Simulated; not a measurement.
Input:

Input:
```yaml
crystal:
  periodic: [false, false, false]
  atoms:
    - {symbol: C, position_ang: [2.66833323, 0.64000169, -0.50376979]}
    - {symbol: C, position_ang: [1.49614703, -0.14885321, 0.07224085]}
    - {symbol: C, position_ang: [0.16098951, 0.46573101, -0.34471914]}
    - {symbol: C, position_ang: [-1.06440459, -0.18465485, 0.12773369]}
    - {symbol: O, position_ang: [-0.94124666, -1.35798936, 0.61776455]}
    - {symbol: C, position_ang: [-2.38068428, 0.47285149, 0.06617746]}
    - {symbol: H, position_ang: [2.65923635, 1.67618312, -0.16075641]}
    - {symbol: H, position_ang: [2.64794578, 0.64338981, -1.59512356]}
    - {symbol: H, position_ang: [3.61173823, 0.19550606, -0.19064570]}
    - {symbol: H, position_ang: [1.53937031, -1.18639894, -0.26229280]}
    - {symbol: H, position_ang: [1.55355509, -0.16711335, 1.16287367]}
    - {symbol: H, position_ang: [0.05317962, 0.46418948, -1.44495238]}
    - {symbol: H, position_ang: [0.08462130, 1.53058405, -0.09115576]}
    - {symbol: H, position_ang: [-2.43942327, 1.15065539, -0.78458676]}
    - {symbol: H, position_ang: [-2.47171302, 1.09149905, 0.96999171]}
    - {symbol: H, position_ang: [-3.20865767, -0.23656138, 0.05249095]}
    - {symbol: H, position_ang: [-1.78216476, -1.76847534, 0.89606205]}
basis:
  gaussian:
    orbitals: 6-31G*
total_charge: 1
magnetization: {spin_polarized: false}
correlation: {method: ccsd_t, electrons: outside_noble_gas}
```

Q: Predict the final energy.

A: -271.26395 Eh (CCSD(T)/6-31G*).
